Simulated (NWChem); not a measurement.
|  | SMILES | formula | geometry optimised at |
|---|---|---|---|
| A | [SH][Ba][SH] | BaH2S2 | PBE-D3(BJ)/def2-SVP |
| B | [SH][InH2] | InH3S | PBE0/def2-SVP |
| C | [Be]([Cl])[I] | BeICl | PBE0/def2-SVP |
| D | [OH][Sb]([OH])[Br] | SbH2O2Br | PBE-D3(BJ)/def2-SVP |

Rank by dipole moment, lowest first, as NWChem gives it at r2SCAN/def2-SVP; def2 core potentials past Kr. Flexible species stand in one conformer each, which need not be the lowest.

C (0.38 D), D (1.02 D), B (1.66 D), A (9.66 D)
